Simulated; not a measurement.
Mean bond length (Å) of eight silicon and germanium compounds: PBE-D3(BJ) beside PBE0-D3(BJ), computed with an electronic-structure code for isolated molecules in the bases named; differences from unrounded values. The eight are the first of their class met in an unordered collection, after screening for sound electronic states; none was chosen by its value. Each level has its own optimised geometry.

| molecule | basis | PBE0-D3(BJ) | PBE-D3(BJ) | difference |
|---|---|---|---|---|
| C₂H₁₀FNSi₂, SMILES [Si@@H](N)([SiH2]CC)F | def2-SVP | 1.410 | 1.420 | 0.010 |
| BGeH6NO2, SMILES OB([NH][GeH3])O | def2-SVP | 1.356 | 1.368 | 0.012 |
| C2H10OSi3, SMILES [C@H]1(C[Si@@H]([SiH2]1)[SiH3])O | def2-SVP | 1.548 | 1.558 | 0.011 |
| C2H4N2OSi, SMILES O(/C=N/C#N)[SiH3] | def2-SVP | 1.374 | 1.386 | 0.012 |
| CH5FO2Si2, SMILES OC([Si@H]([SiH3])F)=O | def2-SVP | 1.537 | 1.549 | 0.012 |
| F₃GeHO, SMILES [Ge]([F])([OH])([F])[F] | def2-SVP | 1.563 | 1.583 | 0.021 |
| C₃H₁₂OSi₂, SMILES C(O[SiH2][SiH3])CC | def2-SVP | 1.392 | 1.402 | 0.010 |
| CH8FNSi2, SMILES N[SiH2]C[SiH2]F | def2-SVP | 1.443 | 1.455 | 0.011 |

PBE-D3(BJ) lies below PBE0-D3(BJ) in 0 and above it in 8 of the eight; the mean signed difference is 0.012 and the largest 0.021 Å.
